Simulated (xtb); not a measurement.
xtb input:

```bash
xtb mol.xyz --gfn 1 --sp --chrg 1 --uhf 1
```
mol.xyz:
```
3

B     -0.00000000    -0.00000000    -0.84990570
O      0.00000000     0.00000000     0.36417581
H      0.00000000     0.00000000     1.33612203
```

Task: What final total energy does it print?

Result: -6.06156 Eh (GFN1-xTB).
